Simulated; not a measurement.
Ge4+, 28 electrons, occupied as [Ne] 3s1 3p6 3d10 4p1 (not the ground configuration).

All-electron calculation, Dirac Kohn-Sham, LDA (Slater exchange, Perdew-Zunger correlation), spin-unpolarised, spherical densities, point nucleus; open shells fill j = l - 1/2 first. Program: a radial shooting solver on a logarithmic mesh with Libxc functionals.

Energy parts (hartree):
part                       energy
total                 -2085.50902
kinetic                2128.75256
electron-nucleus      -4973.97736
Hartree                 834.20865
exchange-correlation    -74.49288

Orbitals (lengths in bohr, moments of r in powers of bohr):
orbital,occ.,eigenvalue (hartree),<1/r>
1s1/2,2,-404.5071,32.34
2s1/2,2,-52.70253,7.140
2p1/2,2,-47.20698,7.110
2p3/2,4,-46.03606,6.916
3s1/2,1,-8.45589,2.311
3p1/2,2,-6.63110,2.193
3p3/2,4,-6.46911,2.147
3d3/2,4,-3.34072,1.868
3d5/2,6,-3.31719,1.856
4p1/2,1,-1.66634,0.6954
4p3/2,0,-1.64671,0.6865

The highest occupied level is 4p1/2 at -45.343 eV. The density falls to 0.001 e/bohr^3 at r = 3.08 bohr.

Timing: the run behind this took 0.09 s of wall time on one thread (processor not recorded).
